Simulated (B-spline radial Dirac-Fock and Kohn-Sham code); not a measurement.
In the model described below, an L1 (2s) vacancy in Cm⁺, configuration [Rn] 5f6 7s2 7p1 (not the ground configuration), lives for 0.039 fs, which corresponds to a natural width of 16.9 eV. Out of 1000 such holes, about 181 decay by emitting a photon, 682 by a Coster-Kronig transition that moves the hole within the L shell, and the rest by ordinary Auger emission. The strongest X-ray line is Lβ4 (L1-M2) at 18584.7 eV, with 36 % of the radiative rate. The strongest electron group is L1-L3M5 near 1389 eV, with 30 % of the non-radiative rate. The Coster-Kronig yields by final subshell (the deeper hole where both stay in the shell) are L2 0.045, L3 0.637. Independent-particle models tend to overestimate Coster-Kronig rates.

Method: a relativistic independent-particle model: LDA orbitals of the hole state, radiative multipoles to third order, Auger rates from the Coulomb interaction with a continuum orbital, Dirac-Fock energies. Computed with a B-spline atomic structure program.
